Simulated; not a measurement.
`C[O][Ti]([F])([F])[SeH]` and `C[O][Ti]([OH])([F])[F]` differ in one atom or group.

PBE0-D4/def2-TZVP geometries, multiplicity 1. Each molecule was computed in one conformer, which needn't be the lowest.

Scalar relativity is left out up to krypton. Spin–orbit coupling is left out; it splits and shifts lone-pair levels of the heavy atoms by tenths of an eV.

| property | `C[O][Ti]([F])([F])[SeH]` |
| --- | --- |
| LUMO energy (PBE0/def2-TZVPP) / eV | -2.27 |
| LUMO energy (ωB97M-V/def2-TZVPP) / eV | -0.07 |
| HOMO energy (ωB97M-V/def2-TZVPP) / eV | -9.41 |
| HOMO–LUMO gap (B3LYP/def2-TZVPP) / eV | 4.54 |
| HOMO energy (PBE0/def2-TZVPP) / eV | -7.30 |
| size of the dipole moment (B3LYP/def2-TZVPP) / D | 3.02 |

(1) Give the same properties after the change, and the shifts. (Estimate.)

## Answers

(1) The program gave:
```json
{"property": "LUMO energy (PBE0/def2-TZVPP) / eV", "`C[O][Ti]([OH])([F])[F]`": "-1.70", "shift": "0.57"}
{"property": "LUMO energy (ωB97M-V/def2-TZVPP) / eV", "`C[O][Ti]([OH])([F])[F]`": "0.57", "shift": "0.64"}
{"property": "HOMO energy (ωB97M-V/def2-TZVPP) / eV", "`C[O][Ti]([OH])([F])[F]`": "-11.59", "shift": "-2.18"}
{"property": "HOMO–LUMO gap (B3LYP/def2-TZVPP) / eV", "`C[O][Ti]([OH])([F])[F]`": "6.98", "shift": "2.44"}
{"property": "HOMO energy (PBE0/def2-TZVPP) / eV", "`C[O][Ti]([OH])([F])[F]`": "-9.21", "shift": "-1.91"}
{"property": "size of the dipole moment (B3LYP/def2-TZVPP) / D", "`C[O][Ti]([OH])([F])[F]`": "4.21", "shift": "1.19"}
```

With PBE0 the HOMO falls by 1.91 eV and the LUMO rises by 0.57 eV, so the gap widens by about 2.48 eV. PBE moves the HOMO by -1.47 eV and ωB97M-V by -2.18 eV. Dipoles are sizes alone; their direction can turn.

B3LYP here is the variant with VWN-RPA as its local correlation; programs differ in this.

Positive LUMOs are unbound, so they and the gaps depend on the basis.

Wall times of runs on species here (10 atoms): PBE0-D4/def2-TZVPP single point (2 runs), 1.9 s each; wB97M-V/def2-TZVPP single point (2 runs), 3.4 to 8 s each; PBE0-D4/def2-TZVP relaxation (2 runs), 40 to 57 s each. They ran on one NVIDIA H100 GPU, with 2 threads of AMD EPYC 7R13. The hosts and some GPUs were shared, so the times are rough. The program was a development build.
